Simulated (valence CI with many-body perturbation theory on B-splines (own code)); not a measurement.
# Lv102+: electric-dipole lines

Method: configuration interaction combined with many-body perturbation theory (CI+MBPT): four valence electrons over a frozen Dirac-Fock core [Ne], radial functions for each j: 11 s, 11 p, 9 d, 7 f, 5 g, 2 h, 1 i, with the one-electron correlation potential Σ1 (screened to all orders), the two-electron term Σ2, the three-electron term Σ3, Breit, model QED; selected single and double excitations, second order for the rest (own B-spline code, finite nucleus).

No measured spectrum was set against this ion. As an estimate, large intervals hold to a few tenths of a per cent, small ones and those within an open d or f shell to about a per cent. The start configuration was taken from a lighter ion of the sequence.

Lines 151 to 200 of 243 in falling wavelength, among levels below 73178 × 10³ cm⁻¹, chosen from the strongest by gf and those to the six lowest levels. Wavelengths and rates use the calculated energies. Electric multipoles are in the length gauge, E1 and E2 with the static RPA response of the core. Weak lines are less certain than strong ones. Lines between different terms over intervals too small for the method are left out, as are lines whose strength nearly cancels. Where a level lies close to another of its J and parity, the split of strength between their lines is uncertain. The highest levels of a list are the least certain.

Levels are named by their leading jj configuration (3d3/2^4 stands for four electrons in 3d with j = 3/2), which in mixed levels can hold well under half, so a name can repeat and another be missing. Letters in brackets count levels of one name in rising energy.

| λ vac (Å) | Upper | Lower | A (s⁻¹) | log gf | Branch % |
| --- | --- | --- | --- | --- | --- |
| 3.002 | (3s^2 3d3/2 3d5/2) J=3 | (3s^2 3p1/2 3d5/2) J=3 | 2.75e+14 | 0.42 | 63.9 |
| 3.001 | (3s 3p1/2 3p3/2 3d3/2) J=1 [c] | (3s 3p1/2^2 3p3/2) J=2 | 1.54e+14 | -0.21 | 59.2 |
| 3.000 | (3s 3p1/2 3d3/2^2) J=1 [a] | (3s 3p1/2^2 3d3/2) J=2 | 1.76e+14 | -0.15 | 57.0 |
| 2.998 | (3s^2 3d3/2 3d5/2) J=3 | (3s^2 3p1/2 3d5/2) J=2 | 1.50e+14 | 0.15 | 34.9 |
| 2.995 | (3s 3p1/2 3p3/2 3d3/2) J=2 [c] | (3s 3p1/2^2 3p3/2) J=2 | 3.16e+14 | 0.33 | 79.5 |
| 2.995 | (3s 3p1/2 3p3/2 3d3/2) J=2 [d] | (3s 3p1/2^2 3p3/2) J=1 | 1.42e+14 | -0.02 | 27.3 |
| 2.994 | (3s^2 3p3/2 3d3/2) J=1 | (3s^2 3p1/2 3p3/2) J=2 | 3.07e+13 | -0.91 | 6.9 |
| 2.994 | (3s^2 3p3/2 3d3/2) J=2 | (3s^2 3p1/2 3p3/2) J=2 | 3.96e+14 | 0.43 | 73.0 |
| 2.992 | (3s^2 3d3/2 3d5/2) J=4 | (3s^2 3p1/2 3d5/2) J=3 | 3.57e+14 | 0.63 | 98.8 |
| 2.991 | (3s^2 3d3/2 3d5/2) J=2 | (3s^2 3p1/2 3d5/2) J=3 | 9.88e+13 | -0.18 | 23.2 |
| 2.990 | (3s 3p1/2 3p3/2 3d3/2) J=1 [d] | (3s 3p1/2^2 3p3/2) J=1 | 4.84e+14 | 0.29 | 88.5 |
| 2.990 | (3s 3p1/2 3d3/2^2) J=0 | (3s 3p1/2^2 3d3/2) J=1 | 3.84e+14 | -0.29 | 99.9 |
| 2.990 | (3s 3p1/2 3d3/2^2) J=1 [b] | (3s 3p1/2^2 3d3/2) J=2 | 5.13e+13 | -0.69 | 12.6 |
| 2.989 | (3s 3p1/2 3d3/2^2) J=1 [a] | (3s 3p1/2^2 3d3/2) J=1 | 1.33e+14 | -0.27 | 42.9 |
| 2.988 | (3s^2 3d3/2^2) J=0 | (3s^2 3p1/2 3d3/2) J=1 | 8.19e+14 | 0.04 | 99.8 |
| 2.987 | (3s^2 3d3/2 3d5/2) J=2 | (3s^2 3p1/2 3d5/2) J=2 | 3.22e+14 | 0.33 | 75.6 |
| 2.985 | (3s^2 3p3/2 3d3/2) J=1 | (3s^2 3p1/2 3p3/2) J=1 | 4.16e+14 | 0.22 | 93.0 |
| 2.985 | (3s 3p1/2 3p3/2 3d3/2) J=0 [b] | (3s 3p1/2^2 3p3/2) J=1 | 3.45e+14 | -0.34 | 77.1 |
| 2.985 | (3s^2 3p3/2 3d3/2) J=2 | (3s^2 3p1/2 3p3/2) J=1 | 1.47e+14 | -0.01 | 27.0 |
| 2.984 | (3s 3p1/2 3d3/2^2) J=2 [b] | (3s 3p1/2^2 3d3/2) J=2 | 4.42e+14 | 0.47 | 83.3 |
| 2.984 | (3s^2 3p3/2 3d3/2) J=0 | (3s^2 3p1/2 3p3/2) J=1 | 3.49e+14 | -0.33 | 99.9 |
| 2.983 | (3s^2 3p1/2 3d3/2) J=1 | (3s^2 3p1/2^2) J=0 | 5.00e+14 | 0.30 | 100.0 |
| 2.980 | (3s^2 3d3/2 3d5/2) J=1 | (3s^2 3p1/2 3d5/2) J=2 | 3.99e+14 | 0.20 | 98.8 |
| 2.979 | (3s 3p1/2 3d3/2^2) J=1 [b] | (3s 3p1/2^2 3d3/2) J=1 | 3.56e+14 | 0.15 | 87.3 |
| 2.974 | (3s 3p1/2 3d3/2^2) J=2 [b] | (3s 3p1/2^2 3d3/2) J=1 | 8.82e+13 | -0.23 | 16.6 |
| 2.967 | (3s 3p1/2 3p3/2 3d3/2) J=2 [d] | (3s 3p1/2^2 3p3/2) J=2 | 1.13e+14 | -0.13 | 21.8 |
| 2.962 | (3s 3p1/2 3p3/2 3d3/2) J=1 [d] | (3s 3p1/2^2 3p3/2) J=2 | 3.59e+12 | -1.85 | 0.7 |
| 2.952 | (3s^2 3d3/2^2) J=2 | (3s^2 3p1/2 3d3/2) J=2 | 2.22e+14 | 0.16 | 29.1 |
| 2.941 | (3s^2 3d3/2^2) J=2 | (3s 3p1/2^2 3p3/2) J=1 | 7.38e+10 | -3.32 | 0.0 |
| 2.913 | (3s^2 3d3/2^2) J=2 | (3s 3p1/2^2 3p3/2) J=2 | 4.29e+12 | -1.56 | 0.6 |
| 2.908 | (3s^2 3d3/2^2) J=0 | (3s 3p1/2^2 3p3/2) J=1 | 1.62e+12 | -2.69 | 0.2 |
| 2.667 | (3s 3p1/2 3p3/2 3d5/2) J=2 [a] | (3s^2 3p1/2 3d3/2) J=2 | 2.05e+10 | -3.96 | 0.1 |
| 2.658 | (3s 3p1/2 3p3/2 3d5/2) J=3 [a] | (3s^2 3p1/2 3d3/2) J=2 | 7.64e+09 | -4.25 | 0.1 |
| 2.658 | (3s 3p1/2 3p3/2 3d5/2) J=2 [a] | (3s 3p1/2^2 3p3/2) J=1 | 1.48e+11 | -3.11 | 0.4 |
| 2.648 | (3s 3p1/2 3p3/2 3d5/2) J=3 [b] | (3s^2 3p1/2 3d3/2) J=2 | 1.07e+09 | -5.10 | 0.0 |
| 2.643 | (3s 3p1/2 3p3/2 3d5/2) J=1 [a] | (3s^2 3p1/2 3d3/2) J=2 | 2.28e+11 | -3.14 | 2.7 |
| 2.639 | (3s 3p1/2 3p3/2 3d5/2) J=2 [b] | (3s^2 3p1/2 3d3/2) J=2 | 8.69e+11 | -2.34 | 2.1 |
| 2.635 | (3s 3p1/2 3p3/2 3d5/2) J=2 [a] | (3s 3p1/2^2 3p3/2) J=2 | 7.95e+11 | -2.38 | 2.4 |
| 2.634 | (3s 3p1/2 3p3/2 3d5/2) J=1 [a] | (3s 3p1/2^2 3p3/2) J=1 | 9.31e+11 | -2.54 | 11.2 |
| 2.633 | (3s 3p1/2 3p3/2 3d5/2) J=3 [c] | (3s^2 3p1/2 3d3/2) J=2 | 3.47e+10 | -3.60 | 0.0 |
| 2.629 | (3s 3p1/2 3p3/2 3d5/2) J=2 [b] | (3s 3p1/2^2 3p3/2) J=1 | 6.51e+11 | -2.47 | 1.6 |
| 2.626 | (3s 3p1/2 3p3/2 3d5/2) J=3 [a] | (3s 3p1/2^2 3p3/2) J=2 | 3.52e+11 | -2.59 | 4.8 |
| 2.619 | (3s 3p1/2 3p3/2 3d5/2) J=1 [b] | (3s 3p1/2^2 3p3/2) J=1 | 2.48e+11 | -3.12 | 0.3 |
| 2.617 | (3s^2 3p3/2 3d5/2) J=2 [a] | (3s^2 3p1/2 3p3/2) J=2 | 2.68e+11 | -2.86 | 3.6 |
| 2.617 | (3s^2 3p3/2 3d5/2) J=2 [b] | (3s^2 3p1/2 3p3/2) J=2 | 1.21e+11 | -3.21 | 1.4 |
| 2.616 | (3s 3p1/2 3p3/2 3d5/2) J=3 [b] | (3s 3p1/2^2 3p3/2) J=2 | 7.75e+09 | -4.25 | 0.0 |
| 2.616 | (3s 3p1/2 3p3/2 3d5/2) J=2 [c] | (3s^2 3p1/2 3d3/2) J=2 | 3.52e+10 | -3.74 | 0.1 |
| 2.615 | (3s 3p1/2 3p3/2 3d5/2) J=1 [c] | (3s^2 3p1/2 3d3/2) J=2 | 9.08e+10 | -3.55 | 0.3 |
| 2.615 | (3s 3p1/2 3p3/2 3d5/2) J=3 [d] | (3s^2 3p1/2 3d3/2) J=2 | 1.49e+09 | -4.97 | 0.0 |
| 2.612 | (3s 3p1/2 3p3/2 3d5/2) J=1 [a] | (3s 3p1/2^2 3p3/2) J=2 | 2.32e+10 | -4.15 | 0.3 |

Time and hardware: the run behind this took 3.8 min (wall time) on one thread of Arm Neoverse V1. The host was shared, so the time is rough.
